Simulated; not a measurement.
Values are calculated unless marked as measured or tabulated.
How relativity changes the ionisation of the rutherfordium ion Rf+ ([Rn] 5f14 6d1 7s2) to Rf2+ ([Rn] 5f14 7s2). Spin-unpolarised spherical Kohn-Sham, BLYP, point nucleus unless stated (finite: rms radius 5.9532 fm), a radial shooting solver on a logarithmic mesh with Libxc functionals. A level marked "c x" has the speed of light scaled by that factor and shares open shells by 2j + 1; other Dirac levels either fill j = l - 1/2 first or share by 2j + 1.

| level | E(Rf+) (hartree) | E(Rf2+) (hartree) | IE (eV) | HOMO | <r> HOMO (bohr) |
|---|---|---|---|---|---|
| non-rel. | -34342.3810 | -34341.7701 | 16.625 | 7s | 3.619 |
| scalar-rel. | -38526.1066 | -38525.6067 | 13.603 | 6d | 2.459 |
| scalar-rel., finite nucleus | -38462.1479 | -38461.6470 | 13.632 | 6d | 2.456 |
| Dirac, 2j+1 shares | -38780.3482 | -38779.8478 | 13.614 | 6d5/2 | 2.539 |
| Dirac, low j first | -38780.3723 | -38779.8478 | 14.270 | 6d3/2 | 2.372 |
| Dirac, 2j+1 shares, finite nucleus | -38714.3228 | -38713.8214 | 13.644 | 6d5/2 | 2.536 |
| Dirac, c x 1.25 | -36778.7100 | -36778.1676 | 14.762 | 6d5/2 | 2.419 |
| Dirac, c x 1.5 | -35922.9315 | -35922.3673 | 15.352 | 6d5/2 | 2.364 |
| Dirac, c x 3 | -34699.9476 | -34699.3480 | 16.315 | 7s1/2 | 3.568 |

NIST Atomic Spectra Database: 14.35 eV (theoretical). The relativistic part of the total energy of Rf+ is -4372 hartree (Dirac, 2j+1 shares, finite nucleus), 13 % of the non-relativistic value. Spin polarisation and multiplet splitting of open shells are left out at every level.

Beside tabulated values, note that relativity, absent from the non-relativistic runs, is large for the heavy elements, and spin-unpolarised runs miss the spin-polarisation part of the exchange energy of open shells, and scalar-relativistic runs lack spin-orbit coupling.

Run times: 18 timed runs behind this took 0.18 to 0.32 s of wall time each (median 0.28 s), on one thread (processor not recorded).
